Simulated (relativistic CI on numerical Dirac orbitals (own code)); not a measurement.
## Electric-dipole lines of Md18+

These numbers are calculated, not measured: Dirac-Coulomb-Breit CI, KLI orbitals optimised for each configuration, QED by a radiative potential, unscaled Slater integrals (own radial code, finite nucleus).

CI space (outside the closed core [Xe] 4f14 5d10): 5f3.6s2, 5f2.6s2.6p, 5f5, 5f4.6s, 5f3.6s.6p, 5f2.6s.6p2, 5f2.6s2.5g, 5f.6s2.6p.6d, 5f2.6s2.6d, 5f.6s2.6p.7s, 5f2.6s2.7s, 5f.6s2.6p2, 6s2.6p3, 5f.6s.6p3, 6s2.5g.6p2, 6s2.6p2.6d, 6s2.6p2.7s. Double excitations out of closed p, d and f shells are left out; levels of such configurations are missing from the list, as are those of other unlisted configurations, and high levels can miss mixing partners.

| λ vac (nm) | Lower | Upper | A (s⁻¹) | log gf | S velocity/length |
| --- | --- | --- | --- | --- | --- |
| 38.725 | 5f3.6s2 4I°_11/2 [3] | 5f4.6s 4F_9/2 [188] | 4.55e+08 | -0.99 | 0.65 |
| 38.916 | 5f3.6s2 4I°_11/2 [3] | 5f4.6s 4G_9/2 [184] | 5.35e+08 | -0.92 | 0.52 |
| 39.022 | 5f3.6s2 4I°_11/2 [3] | 5f3.6s.6p 6H_9/2 [182] | 1.28e+09 | -0.53 | 0.40 |
| 39.334 | 5f3.6s2 4I°_11/2 [3] | 5f4.6s 4K_11/2 [174] | 3.45e+08 | -1.02 | 0.56 |
| 39.433 | 5f3.6s2 4I°_11/2 [3] | 5f4.6s 2K_13/2 [171] | 3.38e+08 | -0.96 | 0.28 |
| 39.717 | 5f3.6s2 4I°_9/2 [1] | 5f4.6s 4I_11/2 [122] | 3.28e+08 | -1.03 | 0.39 |
| 39.900 | 5f3.6s2 4I°_11/2 [3] | 5f4.6s 4I_13/2 [164] | 4.79e+08 | -0.80 | 0.20 |
| 39.920 | 5f3.6s2 4G°_5/2 [4] | 5f4.6s 4G_7/2 [198] | 8.35e+08 | -0.80 | 0.37 |
| 39.936 | 5f3.6s2 4F°_3/2 [2] | 5f4.6s 4F_5/2 [159] | 1.40e+09 | -0.70 | 0.45 |
| 40.110 | 5f3.6s2 4G°_5/2 [4] | 5f4.6s 4F_5/2 [195] | 6.51e+08 | -1.03 | 0.36 |
| 40.114 | 5f3.6s2 4I°_11/2 [3] | 5f3.6s.6p 6H_11/2 [161] | 2.02e+09 | -0.23 | 0.38 |
| 40.174 | 5f3.6s2 4I°_9/2 [1] | 5f3.6s.6p 2I_11/2 [115] | 1.69e+09 | -0.31 | 0.40 |
| 40.308 | 5f3.6s2 2G°_9/2 [5] | 5f3.6s.6p 4G_11/2 [196] | 1.07e+09 | -0.51 | 0.29 |
| 40.332 | 5f3.6s2 4I°_9/2 [1] | 5f3.6s.6p 4H_9/2 [113] | 2.59e+09 | -0.20 | 0.48 |
| 40.370 | 5f3.6s2 4G°_5/2 [4] | 5f4.6s 4F_5/2 [192] | 8.57e+08 | -0.90 | 0.45 |
| 40.381 | 5f3.6s2 4F°_3/2 [2] | 5f3.6s.6p 4D_3/2 [155] | 2.51e+09 | -0.61 | 0.46 |
| 40.447 | 5f3.6s2 4I°_11/2 [3] | 5f4.6s 4H_13/2 [157] | 3.21e+08 | -0.96 | 0.38 |
| 40.602 | 5f3.6s2 4I°_13/2 [6] | 5f4.6s 4K_13/2 [197] | 4.25e+08 | -0.83 | 0.43 |
| 40.688 | 5f3.6s2 4F°_3/2 [2] | 5f4.6s 4G_5/2 [149] | 7.06e+08 | -0.98 | 0.29 |
| 40.716 | 5f3.6s2 4G°_5/2 [4] | 5f3.6s.6p 4F_3/2 [183] | 2.18e+09 | -0.66 | 0.50 |
| 40.736 | 5f3.6s2 2G°_9/2 [5] | 5f4.6s 4F_9/2 [188] | 9.28e+08 | -0.64 | 0.37 |
| 40.761 | 5f3.6s2 4F°_3/2 [2] | 5f3.6s.6p 4D_1/2 [147] | 2.80e+09 | -0.86 | 0.47 |
| 40.808 | 5f3.6s2 4I°_11/2 [3] | 5f4.6s 2H_11/2 [153] | 3.89e+08 | -0.93 | 0.51 |
| 40.863 | 5f3.6s2 4I°_9/2 [1] | 5f4.6s 4D_7/2 [106] | 7.25e+08 | -0.84 | 0.54 |
| 41.022 | 5f3.6s2 4I°_11/2 [3] | 5f4.6s 4H_13/2 [150] | 6.53e+08 | -0.64 | 0.35 |
| 41.025 | 5f3.6s2 4I°_9/2 [1] | 5f3.6s.6p 4H_7/2 [103] | 3.35e+09 | -0.17 | 0.55 |
| 41.125 | 5f3.6s2 2G°_9/2 [5] | 5f4.6s 2I_11/2 [180] | 7.07e+08 | -0.67 | 0.20 |
| 41.136 | 5f3.6s2 4I°_13/2 [6] | 5f3.6s.6p 4I_15/2 [186] | 1.12e+09 | -0.34 | 0.27 |
| 41.344 | 5f3.6s2 4I°_11/2 [3] | 5f4.6s 2I_11/2 [143] | 7.02e+08 | -0.67 | 0.52 |
| 41.411 | 5f3.6s2 2G°_9/2 [5] | 5f4.6s 4K_11/2 [174] | 3.25e+08 | -1.00 | 0.46 |
| 41.422 | 5f3.6s2 4S°_3/2 [7] | 5f3.6s.6p 4P_5/2 [191] | 1.43e+09 | -0.66 | 0.35 |
| 41.489 | 5f3.6s2 2G°_9/2 [5] | 5f4.6s 4H_9/2 [172] | 6.81e+08 | -0.76 | 0.35 |
| 41.520 | 5f3.6s2 4I°_13/2 [6] | 5f3.6s.6p 4L_13/2 [178] | 8.09e+08 | -0.53 | 0.48 |
| 41.852 | 5f3.6s2 4I°_13/2 [6] | 5f4.6s 2K_13/2 [171] | 3.89e+08 | -0.84 | 0.50 |
| 41.915 | 5f3.6s2 2G°_9/2 [5] | 5f4.6s 4H_11/2 [166] | 4.88e+08 | -0.81 | 0.35 |
| 42.575 | 5f3.6s2 4F°_3/2 [2] | 5f3.6s.6p 6G_5/2 [123] | 6.53e+08 | -0.97 | 0.37 |
| 42.836 | 5f3.6s2 4G°_5/2 [4] | 5f3.6s.6p 6G_7/2 [152] | 8.88e+08 | -0.71 | 0.26 |
| 43.295 | 5f3.6s2 4I°_15/2 [10] | 5f4.6s 4K_17/2 [185] | 1.66e+09 | -0.08 | 0.26 |
| 43.452 | 5f3.6s2 4I°_9/2 [1] | 5f3.6s.6p 6K_11/2 [89] | 1.31e+09 | -0.35 | 0.27 |
| 43.878 | 5f3.6s2 4I°_11/2 [3] | 5f4.6s 6G_13/2 [114] | 2.85e+08 | -0.94 | 0.20 |
| 43.950 | 5f3.6s2 4I°_13/2 [6] | 5f3.6s.6p 4K_15/2 [144] | 1.13e+09 | -0.28 | 0.24 |
| 44.062 | 5f3.6s2 4I°_11/2 [3] | 5f3.6s.6p 4H_9/2 [113] | 5.80e+08 | -0.77 | 0.60 |
| 44.260 | 5f3.6s2 4I°_11/2 [3] | 5f3.6s.6p 6K_13/2 [110] | 9.55e+08 | -0.41 | 0.25 |
| 47.087 | 5f3.6s2 4I°_9/2 [1] | 5f3.6s.6p 6K_9/2 [76] | 2.43e+08 | -1.09 | 0.60 |
| 47.271 | 5f3.6s2 4I°_9/2 [1] | 5f3.6s.6p 6K_9/2 [75] | 2.72e+08 | -1.04 | 0.45 |

Terms are leading LS components. Brackets give the number of a level in order of energy, since labels repeat. The list gives strong lines, with weight on those to low levels, among the lowest 200 of 1930 levels, so that lines to higher ones, which can be the strongest, are missing. Levels whose partners in the same complex of configurations lie outside the list can be far off, and so can their lines. Rates are taken at the computed energies, electric ones in the length gauge. A velocity-to-length ratio far from 1 marks an uncertain rate.

At this charge transitions that keep the count of f electrons are usually good to a few per cent. Terms inside the open d or f shell come out 10 to 20 % too wide with unscaled integrals. Levels that differ in their count of f electrons can be misplaced by several ten thousand cm⁻¹, since the correlation energy of f electrons is missing or only estimated; rates across such gaps can be off by orders of magnitude.

LS names give the leading component of a level, which can be under half, so a name can repeat, a term be missing and a line seem to break the LS rules.

The run behind this took 1.6 s on one thread of Intel Xeon 6975P-C (Granite Rapids). The host was shared with other jobs.
